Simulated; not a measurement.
The numbers below are computed, except where a source is named.
Task: Level of theory: non-relativistic Kohn-Sham, LDA (Slater exchange, VWN5 correlation), spin-polarised, spherical densities, point nucleus; open shells are filled with parallel spins first (spin-orbit coupling, left out, can overturn this in heavy ions) (a radial shooting solver on a logarithmic mesh with Libxc functionals). Response by self-consistent Sternheimer equations with the Hartree and adiabatic LDA kernel. For heavy and open-shell atoms this level of theory can miss by tens of per cent. Rank Bh5+, Bh6+, Bh2+, Bh, Bh4+, Bh+, Bh3+ (NIST ground configurations) by static dipole polarisability, largest first.

Result: Bh 109.1, Bh+ 60.51, Bh2+ 32.94, Bh3+ 8.900, Bh4+ 6.294, Bh5+ 4.661, Bh6+ 3.574 bohr^3.

Cost: 7 timed runs behind this took 2.5 to 6.9 s of wall time each (median 2.9 s), on one thread (processor not recorded).
